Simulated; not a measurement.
Computed with an electronic-structure code on PBE0-D4/def2-TZVP structures; ΔE is electronic, products minus reactants. CBS: MP2 limit from def2 TZ/QZ plus the TZ coupled-cluster correction, frozen cores. This one scheme is used for every species. Functionals use def2-TZVPP. def2 core potentials past Kr. For Sn outer-core shells are correlated without core-valence functions, which leaves a few kJ/mol of doubt a bond. One conformer a species, not always the lowest.

`C[N](C)[Sn]([F])([F])[F]` + H₂S → `[F][Sn]([F])([F])[SH]` + `CNC`  (ligand exchange at the Sn–N bond)

`C[N](C)[Sn]([F])([F])[F]`:

Cartesian coordinates in Å:
```
C 1.433 0.085 -0.584
N 0.110 0.361 -0.056
C -0.868 0.711 -1.069
Sn -0.502 -0.670 1.517
F -0.963 -2.500 1.295
F 0.844 -0.679 2.848
F -2.058 0.123 2.246
H 1.448 -0.747 -1.302
H 2.133 -0.139 0.223
H 1.800 0.979 -1.099
H -1.833 0.941 -0.611
H -1.016 -0.077 -1.820
H -0.528 1.613 -1.590
```

H₂S:

Cartesian coordinates in Å:
```
S 0.529 0.305 0.102
H 0.129 -0.576 -0.826
H -0.658 0.271 0.724
```

`[F][Sn]([F])([F])[SH]`:

```xyz
6

F     1.681    0.998    0.479
Sn    0.299    0.019   -0.362
F     0.294    0.542   -2.176
F     0.926   -1.765   -0.320
S    -1.821    0.324    0.593
H    -1.379   -0.119    1.785
```

`CNC`:

```xyz
10

C     0.747   -0.758   -0.572
N    -0.552   -0.145   -0.422
C    -0.651    0.673    0.764
H     0.791   -1.318   -1.508
H     0.911   -1.469    0.244
H     1.586   -0.042   -0.557
H    -0.766    0.409   -1.241
H    -0.563    0.039    1.652
H    -1.629    1.158    0.802
H     0.126    1.453    0.838
```

Is it downhill or uphill in electronic energy at CCSD(T)/CBS, and by how much? (An estimate is asked.)

The program gave: Downhill: ΔE = -50.9 kJ/mol.

What do these levels give: revPBE-D4, BLYP-D4, B97M-V, r2SCANh-D4, B2PLYP, r2SCAN, BHLYP, HF/def2-SVP, CCSD(T)/def2-SVP, MP2/def2-TZVPP, CCSD(T)/def2-TZVPP, CCSD/CBS(def2)? (Best estimate.)

The program gave: revPBE-D4 -59.7, BLYP-D4 -55.8, B97M-V -64.2, r2SCANh-D4 -61.7, B2PLYP -58.3, r2SCAN -62.4, BHLYP -64.8, HF/def2-SVP -61.3, CCSD(T)/def2-SVP -46.6, MP2/def2-TZVPP -49.2, CCSD(T)/def2-TZVPP -49.0, CCSD/CBS(def2) -52.7 kJ/mol.

Largest T1 diagnostic among the species: 0.015.

At CCSD(T), def2-SVP lies +4.4 kJ/mol from the extrapolated value and def2-TZVPP +1.9 kJ/mol. The D4 term adds +6.8 kJ/mol with B3LYP and +4.0 kJ/mol with PBE0; it sums over pairs of atoms, weighted by their polarisabilities, and B3LYP, whose exchange is more repulsive, gets the larger term. Leaving LDA and LC-ωPBE aside and taking each functional with its dispersion term where it has one, the values, not all of them listed here, spread over 8.7 kJ/mol, from B97M-V to ωB97X-V. LDA lies +6.9 kJ/mol from PBE without D4.

B3LYP here is the variant with VWN-RPA as its local correlation; programs differ in this.

Wall-clock times of runs on species here (3 to 13 atoms): BLYP-D4/def2-TZVPP single point (4 runs), 0.2 to 9 s each on 2 to 4 threads, plus one NVIDIA H100 GPU for one of the runs; CCSD(T)/def2-SVP single point (4 runs), 0.15 to 11 s each on 2 to 4 threads, plus one NVIDIA H100 GPU for one of the runs; B97M-V/def2-TZVPP single point (4 runs), 0.55 to 12 s each on 2 to 4 threads, plus one NVIDIA H100 GPU for one of the runs; PBE0-D4/def2-TZVP vibrational analysis (4 runs), 2.9 s to 1.9 min each on 2 to 4 threads, plus one NVIDIA H100 GPU for one of the runs. The processor was AMD EPYC 7R13 (where recorded). Some hosts and some GPUs were shared, and the program was a development build.
